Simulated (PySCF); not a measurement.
**Vertical excitation energies**

Species: C4H9F3Si2.
SMILES with atom numbers: `[CH2:1]=[CH:2][SiH2:3][CH2:4][SiH2:5][C:6]([F:7])([F:8])[F:9]` (hydrogens: H10, H11 on C1; H12 on C2; H13, H14 on Si3; H15, H16 on C4; H17, H18 on Si5)

Computed, not measured: PySCF 2.14.0, density-fitted response routines, TDDFT B3LYP/def2-SVPD, vertical, gas phase, core orbitals frozen in the response. Geometry: PBE0-D3(BJ)/def2-SVP, one conformer, isolated molecule. Torsions of this conformer, `[CH2:1]=[CH:2][SiH2:3][CH2:4][SiH2:5][C:6]([F:7])([F:8])[F:9]`: C1–C2–Si3–C4 -117°, C2–Si3–C4–Si5 -166°, Si3–C4–Si5–C6 -54°, C4–Si5–C6–F7 62°.

Task: List the vertical singlet excitations with oscillator strengths and describe the spectrum.

Result: 

| state | E (eV) | ν̃ (cm⁻¹) | f | main configurations (H = HOMO, L = LUMO) |
| --- | --- | --- | --- | --- |
| S1 | 6.49 | 52380 | 0.023 | H-1→L (92%) |
| S2 | 6.82 | 54980 | 0.403 | H→L (76%), H→L+1 (14%) |
| S3 | 7.14 | 57590 | 0.053 | H→L+1 (68%), H→L+3 (15%) |
| S4 | 7.33 | 59090 | 0.022 | H-2→L (31%), H-3→L (25%), H→L+3 (19%) |
| S5 | 7.38 | 59560 | 0.032 | H-3→L (27%), H→L+3 (20%), H→L+2 (19%) |
| S6 | 7.50 | 60530 | 0.0042 | H→L+2 (58%), H→L+3 (26%), H→L+4 (11%) |
| S7 | 7.61 | 61380 | 0.043 | H-2→L (46%), H-3→L (40%) |
| S8 | 7.71 | 62150 | 0.015 | H→L+4 (66%), H→L+3 (17%) |
| S9 | 7.79 | 62870 | 0.0053 | H-1→L+1 (86%) |
| S10 | 7.90 | 63680 | 0.028 | H-4→L (73%) |

Triplets, Tamm–Dancoff:

```
state  E (eV)  λ (nm)  main configurations (H = HOMO, L = LUMO)
   T1    4.27   290.4                                 H→L (90%)
   T2    5.97   207.7                               H-1→L (92%)
   T3    6.91   179.3                               H→L+1 (75%)
   T4    7.13   173.8     H→L+3 (37%), H-2→L (30%), H→L+2 (10%)
```

The lowest singlet lies at 6.49 eV (191 nm, vacuum ultraviolet) and is weak; its leading configuration is HOMO-1→LUMO (92%). The strongest level in the table is S2 at 6.82 eV (182 nm, f = 0.403). Löwdin shares by element: HOMO carbon 77% or more, silicon 7% or more (atoms not listed hold the other 16%); LUMO carbon 66% or more, silicon 8% or more, hydrogen 5% or more (atoms not listed hold the other 21%). The oscillator strengths of these states sum to 0.630; summed over the whole spectrum of an exact calculation they would give the number of electrons, 88 (Thomas–Reiche–Kuhn). Orbital energies (eV): HOMO-3 -9.29, HOMO-2 -9.04, HOMO-1 -8.65, HOMO -7.83, LUMO -0.89, LUMO+1 -0.01, LUMO+2 0.29. Weighted by f, the mean energy of these states is 7.02 eV. All these states lie below the vertical ionisation energy of 9.91 eV (ΔSCF). Only the lowest 10 singlets were computed, as vertical energies without vibronic structure.

Time and hardware: the TDDFT B3LYP/def2-SVPD run behind this (18 atoms in its input) took 11 min of wall time on one thread of Intel Xeon at 2.5 GHz, with a peak memory of 1.2 GiB. The host was shared with other jobs.
